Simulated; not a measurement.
Reaction (redistribution): `CN[SiH2][AsH2]` + `N[SiH2]BF` → `CN[SiH2][SiH2]N` + `FB[AsH2]`

Computed with an electronic-structure code on PBE0-D4/def2-TZVP structures; ΔE is electronic, products minus reactants. CCSD(T)/CBS adds triple-zeta CCSD(T) − MP2 to the extrapolated MP2 energy (def2 sets, frozen cores). Functionals use def2-TZVPP. B3LYP here is the variant with VWN-RPA as its local correlation; programs differ in this. For As outer-core shells are correlated without core-valence functions, which leaves a few kJ/mol of doubt a bond. Scalar relativity is left out up to krypton. One conformer a species, not always the lowest.

`CN[SiH2][AsH2]`:

Cartesian coordinates in Å:
```
C 1.722 0.850 -0.264
N 0.511 0.068 -0.409
Si -0.753 0.073 0.750
As -2.380 -1.569 0.276
H 2.552 0.383 -0.803
H 2.006 0.889 0.791
H 1.625 1.884 -0.618
H 0.269 -0.135 -1.365
H -1.506 1.360 0.872
H -0.145 -0.193 2.083
H -2.571 -1.035 -1.139
H -1.331 -2.576 -0.175
```

`N[SiH2]BF`:

```xyz
9

N    -0.449   -0.365    1.441
Si   -0.510    0.428   -0.088
B     1.154   -0.104   -1.131
F     1.476    0.551   -2.235
H    -1.152   -0.186    2.140
H    -0.137   -1.322    1.488
H    -0.563    1.898    0.149
H    -1.707    0.111   -0.936
H     1.889   -1.010   -0.827
```

`CN[SiH2][SiH2]N`:

Cartesian coordinates in Å:
```
C 0.800 -1.255 -1.417
N -0.264 -1.656 -0.520
Si -0.590 -0.867 0.973
Si -0.867 1.440 0.655
N 0.661 2.126 0.211
H 0.928 -0.170 -1.372
H 0.554 -1.509 -2.452
H 1.771 -1.711 -1.178
H -0.497 -2.634 -0.586
H -1.832 -1.476 1.527
H 0.474 -1.040 2.022
H -1.480 2.011 1.899
H -1.814 1.734 -0.456
H 0.693 3.089 -0.089
H 1.464 1.916 0.784
```

`FB[AsH2]`:

Cartesian coordinates in Å:
```
F 0.293 -0.155 -1.875
B 0.648 0.055 -0.622
As -0.733 0.662 0.735
H 1.814 -0.026 -0.352
H -0.202 -0.241 1.832
H -1.820 -0.294 0.281
```

| level | ΔE (kJ/mol) | difference from CCSD(T)/CBS |
| --- | --- | --- |
| PBE-D4 | -8.6 | -4.4 |
| B3LYP-D4 | -5.1 | -0.9 |
| ωB97X-V | -4.9 | -0.7 |
| r2SCAN | -6.3 | -2.1 |
| PBE0 | -5.1 | -0.9 |
| B3LYP | -1.8 | 2.4 |
| MP2/def2-TZVPP | -5.1 | -0.9 |
| CCSD/def2-TZVPP | -4.5 | -0.3 |
| HF/CBS(def2) | 2.8 | 7.0 |
| CCSD/CBS(def2) | -2.8 | 1.4 |
| CCSD(T)/CBS | -4.2 | 0 |

Largest T1 diagnostic among the species: 0.013.

In def2-TZVPP, CCSD(T) changes the Hartree–Fock value by −8.2 kJ/mol (the triples alone add −1.4 kJ/mol) and MP2 changes it by −7.4 kJ/mol. The D4 term adds −3.3 kJ/mol with B3LYP and −2.1 kJ/mol with PBE0; it sums over pairs of atoms, weighted by their polarisabilities, and B3LYP, whose exchange is more repulsive, gets the larger term.

CCSD(T)/CBS has its own doubt, a few kJ/mol and more with outer-core shells, so smaller differences from it don't rank the levels.

Wall-clock times of runs on species here (6 to 15 atoms): PBE-D4/def2-TZVPP single point (4 runs), 1.4 to 12 s each on 2 to 4 threads, plus one NVIDIA H100 GPU for one of the runs; PBE0-D4/def2-TZVPP single point (4 runs), 1.4 to 12 s each on 2 to 4 threads, plus one NVIDIA H100 GPU for one of the runs; B3LYP-D4/def2-TZVPP single point (4 runs), 2.1 to 15 s each on 2 to 4 threads, plus one NVIDIA H100 GPU for one of the runs; PBE0-D4/def2-TZVP relaxation (4 runs), 14 to 49 s each on 2 to 4 threads, plus one NVIDIA H100 GPU for one of the runs; PBE0-D4/def2-TZVP vibrational analysis (3 runs), 47 s to 3.3 min each on 2 to 4 threads; CCSD(T)/def2-TZVPP single point (4 runs), 25 s to 4.3 min each on 2 to 4 threads, plus one NVIDIA H100 GPU for one of the runs. They ran on various AMD EPYC and Arm Neoverse processors. The hosts and some GPUs were shared, and the program was a development build.
